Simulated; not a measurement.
The xenon ion Xe36+, 18 electrons, occupied as [Ar]. Calculated with a radial shooting solver on a logarithmic mesh with Libxc functionals: scalar-relativistic Kohn-Sham, BLYP, spin-polarised, spherical densities, finite nucleus; Fermi nuclear charge, rms radius 4.7859 fm.

Normalised radial functions P(r) = r R(r), r in bohr:

| r | 2p | 3s | 3p |
|---|---|---|---|
| 0.003079 | 0.0460 | 0.4038 | 0.0244 |
| 0.003821 | 0.0670 | 0.4707 | 0.0355 |
| 0.004781 | 0.0989 | 0.5451 | 0.0524 |
| 0.005934 | 0.1434 | 0.6183 | 0.0759 |
| 0.007364 | 0.2069 | 0.6873 | 0.1094 |
| 0.009213 | 0.3004 | 0.7457 | 0.1587 |
| 0.01143 | 0.4264 | 0.7770 | 0.2247 |
| 0.01419 | 0.5979 | 0.7680 | 0.3141 |
| 0.01775 | 0.8348 | 0.6960 | 0.4363 |
| 0.02204 | 1.1285 | 0.5464 | 0.5854 |
| 0.02735 | 1.4875 | 0.3034 | 0.7624 |
| 0.03394 | 1.9000 | -0.0342 | 0.9552 |
| 0.04246 | 2.3500 | -0.4583 | 1.1425 |
| 0.0527 | 2.7462 | -0.8747 | 1.2624 |
| 0.06541 | 3.0234 | -1.1923 | 1.2552 |
| 0.08183 | 3.0910 | -1.2730 | 1.0339 |
| 0.1016 | 2.8797 | -0.9861 | 0.5597 |
| 0.126 | 2.4004 | -0.3055 | -0.1576 |
| 0.1577 | 1.7200 | 0.6819 | -1.0289 |
| 0.1957 | 1.0511 | 1.6015 | -1.7581 |
| 0.2429 | 0.5223 | 2.1302 | -2.1210 |
| 0.3015 | 0.2010 | 2.0633 | -1.9825 |
| 0.3771 | 0.0535 | 1.4845 | -1.4221 |
| 0.4681 | 0.0100 | 0.7992 | -0.7811 |
| 0.5809 | 0.0011 | 0.3066 | -0.3118 |
| 0.7268 | 0.0001 | 0.0747 | -0.0807 |
| 0.902 | 0.0000 | 0.0117 | -0.0137 |

2p: eigenvalue -6743.2 eV, 0 radial nodes, <r> = 0.0992 bohr, 90 % of the charge inside 0.161 bohr. 3s: eigenvalue -2712.4 eV, 2 radial nodes at r = 0.0333, 0.136 bohr, <r> = 0.281 bohr, 90 % of the charge inside 0.408 bohr. 3p: eigenvalue -2543.9 eV, 1 radial node at r = 0.121 bohr, <r> = 0.273 bohr, 90 % of the charge inside 0.405 bohr.

Time and hardware: the calculation behind this took 0.15 s of wall time on one thread (processor not recorded).
